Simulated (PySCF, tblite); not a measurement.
Isomers of C6H10N2Si. Computed values, GFN2-xTB/tblite, gas phase, harmonic and unscaled. Errors from tens to a few hundred cm⁻¹ against measured bands are possible. Modes of hydrogen on silicon can be 10 to 20 % off. One conformer each.

Electronic energies: PBE0/pcSseg-1 single points on the GFN2-xTB geometries (PySCF, gas phase).

```json
{"SMILES": "CN[C@@H]1[SiH2][C@@]12C[C@H]2C#N", "electronic energy, lowest = 0 (kcal/mol)": "52.5"}
{"SMILES": "CCC#C[Si@@H](N)CC#N", "electronic energy, lowest = 0 (kcal/mol)": "0.0"}
{"SMILES": "N#CC[SiH2]N[C@@H]1[C@@H]2C[C@@H]21", "electronic energy, lowest = 0 (kcal/mol)": "29.7"}
{"SMILES": "C#C[Si@@H](C#N)CCNC", "electronic energy, lowest = 0 (kcal/mol)": "32.9"}
```

Problem. How do GFN2-xTB zero-point energies change the relative energies?

Solution. 
```csv
SMILES,ZPE (kcal/mol),of it from modes above 1550 cm⁻¹,electronic (kcal/mol),"with ZPE, lowest = 0 (kcal/mol)",lowest mode (cm⁻¹),rings
CCC#C[Si@@H](N)CC#N,90.5,49.9,0.0,0.0,2,0
N#CC[SiH2]N[C@@H]1[C@@H]2C[C@@H]21,90.0,45.2,29.7,29.2,33,2
C#C[Si@@H](C#N)CCNC,90.5,48.6,32.9,32.9,35,0
CN[C@@H]1[SiH2][C@@]12C[C@H]2C#N,90.8,45.0,52.5,52.7,72,2
```

The zero-point energies span 0.8 kcal/mol, from `N#CC[SiH2]N[C@@H]1[C@@H]2C[C@@H]21` to `CN[C@@H]1[SiH2][C@@]12C[C@H]2C#N`. The order is unchanged.

Problem. And how do the electronic energies of GFN2-xTB itself compare?

Solution. `CCC#C[Si@@H](N)CC#N` 0.0; `N#CC[SiH2]N[C@@H]1[C@@H]2C[C@@H]21` 4.9; `C#C[Si@@H](C#N)CCNC` 39.0; `CN[C@@H]1[SiH2][C@@]12C[C@H]2C#N` 25.3 kcal/mol, lowest = 0. Against the energies above, taken from the same isomer `CCC#C[Si@@H](N)CC#N`, the largest difference is 27.2 kcal/mol.

Problem. What do entropy and thermal enthalpy add at 298.15 K and 1 bar (rigid rotor, harmonic oscillator, one conformer each)?

Solution. 
```json
{"SMILES": "N#CC[SiH2]N[C@@H]1[C@@H]2C[C@@H]21", "point group": "C1", "symmetry number": "1", "S (cal/(mol K))": "103.7", "H − H(0) (kcal/mol)": "7.28", "ZPE + H − H(0) − TS (kcal/mol)": "66.4"}
{"SMILES": "C#C[Si@@H](C#N)CCNC", "point group": "C1", "symmetry number": "1", "S (cal/(mol K))": "111.5", "H − H(0) (kcal/mol)": "8.34", "ZPE + H − H(0) − TS (kcal/mol)": "65.6"}
{"SMILES": "CN[C@@H]1[SiH2][C@@]12C[C@H]2C#N", "point group": "C1", "symmetry number": "1", "S (cal/(mol K))": "100.2", "H − H(0) (kcal/mol)": "7.27", "ZPE + H − H(0) − TS (kcal/mol)": "68.1"}
```

Not tabulated: `CCC#C[Si@@H](N)CC#N` (lowest mode only 2 cm⁻¹).

Wall-clock times with 19 atoms in the input: PBE0/pcSseg-1 NMR shielding in PySCF (4 runs), 48 to 85 s each. They ran on one thread of Arm Neoverse N1 or Arm Neoverse V2. The times give a sense of scale. The hosts were shared with other jobs.
